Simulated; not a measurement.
Es42+, 57 electrons, occupied as [Kr] 4d10 4f11. Method: scalar-relativistic Kohn-Sham, PBE, spin-unpolarised, spherical densities, point nucleus; computed with a radial shooting solver on a logarithmic mesh with Libxc functionals.

Unscreened Slater integrals over Kohn-Sham orbitals (cm^-1). Empty in this configuration: 5s.

\begin{tabular}{lr}
integral & value \\ \hline
F0(4f,4f) & 689600 \\
F2(4f,4f) & 365710 \\
F4(4f,4f) & 238750 \\
F6(4f,4f) & 174710 \\
F0(4f,4d) & 660170 \\
F2(4f,4d) & 329290 \\
F4(4f,4d) & 213860 \\
G1(4f,4d) & 343200 \\
G3(4f,4d) & 234930 \\
G5(4f,4d) & 172040 \\
F0(4f,4p) & 666030 \\
F2(4f,4p) & 337030 \\
G2(4f,4p) & 272410 \\
G4(4f,4p) & 198500 \\
F0(4f,4s) & 694230 \\
G3(4f,4s) & 252270 \\
F0(4f,5s) & 459000 \\
G3(4f,5s) & 51818 \\
F0(4d,4d) & 644690 \\
F2(4d,4d) & 328870 \\
F4(4d,4d) & 223270 \\
F0(4d,4p) & 649320 \\
F2(4d,4p) & 333060 \\
G1(4d,4p) & 417370 \\
G3(4d,4p) & 265930 \\
F0(4d,4s) & 673010 \\
G2(4d,4s) & 334130 \\
F0(4d,5s) & 453790 \\
G2(4d,5s) & 56419 \\
F0(4p,4p) & 655630 \\
F2(4p,4p) & 341460 \\
F0(4p,4s) & 679520 \\
G1(4p,4s) & 451090 \\
F0(4p,5s) & 455530 \\
G1(4p,5s) & 47594 \\
F0(4s,4s) & 707510 \\
F0(4s,5s) & 462770 \\
G0(4s,5s) & 33532 \\
F0(5s,5s) & 383860 \\
\end{tabular}

Derived for the open shells (J is the average intra-shell exchange parameter used in DFT+U). 4f: F4/F2 = 0.653, F6/F2 = 0.478, J = (286 F2 + 195 F4 + 250 F6)/6435 = 30280 cm^-1.

Time and hardware: the calculation behind this took 0.12 s on one thread (processor not recorded).
